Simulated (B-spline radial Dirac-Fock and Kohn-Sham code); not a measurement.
## Dipole and non-dipole photoemission parameters of Po 5s

System: the Po atom in the configuration [Xe] 4f14 5d10 6s2 6p4; threshold 177.0 eV (tabulated edge). Calculated with a radial atomic solver, using Dirac-Hartree-Slater photoionisation with a Latter tail; cross sections with all multipoles, angular parameters from the dipole term and its interference with E2.

Input file task.json (cfg lists n, l and occupation; rrms is the nuclear radius in fm):

```json
{"items": [{
  "Z": 84,
  "q": 0,
  "cfg": [[1, 0, 2], [2, 0, 2], [2, 1, 6], [3, 0, 2], [3, 1, 6], [3, 2, 10], [4, 0, 2], [4, 1, 6], [4, 2, 10], [4, 3, 14], [5, 0, 2], [5, 1, 6], [5, 2, 10], [6, 0, 2], [6, 1, 4]],
  "A": 209,
  "rrms": 5.5628,
  "do": "xps",
  "hv": [53.7, 55.0, 60, 80, 82.7, 84.6, 150, 158.0, 165.0, 186.0, 200, 202.0, 205.0, 280.0, 300, 366.0, 453.0, 534.0, 585.0, 800, 889.0, 1100.0, 2000, 2800.0, 3010.0, 3720.0, 7690.0, 8400.0, 12000, 12100.0],
  "edges": {"K": 93105.0, "L1": 16939.0, "L2": 16244.0, "L3": 13814.0, "M1": 4149.0, "M2": 3854.0, "M3": 3302.0, "M4": 2798.0, "M5": 2683.0, "N1": 995.0, "N2": 851.0, "N3": 705.0, "N4": 500.0, "N5": 473.0, "N6": 184.0, "N7": 184.0, "O1": 177.0, "O2": 132.0, "O3": 104.0}
}]}
```

Run with: `python xray2_run.py task.json out`

```csv
hν (eV),σ (kb),β,γ
186,56.5,0.307,-0.135
200,59.8,0.540,-0.145
202,59.7,0.569,-0.125
205,59.2,0.602,-0.114
280,53.1,1.195,0.132
300,51.1,1.274,0.181
366,44.5,1.442,0.300
453,?,?,?
534,31.2,1.626,0.452
585,28.2,1.656,0.477
800,19.1,1.730,0.539
889,16.5,1.747,0.548
1100,12.3,1.777,0.550
2000,5.03,1.838,0.464
2800,2.93,1.861,0.348
3010,2.60,1.865,0.318
3720,1.82,1.876,0.221
7690,0.500,1.903,-0.115
8400,0.424,1.905,-0.143
12000,0.214,1.913,-0.180
12100,0.211,1.913,-0.179
```

Task: Give the values at 453 eV.

Result: σ = 36.8 kb, β = 1.561, γ = 0.396. For an s subshell δ is negligible.
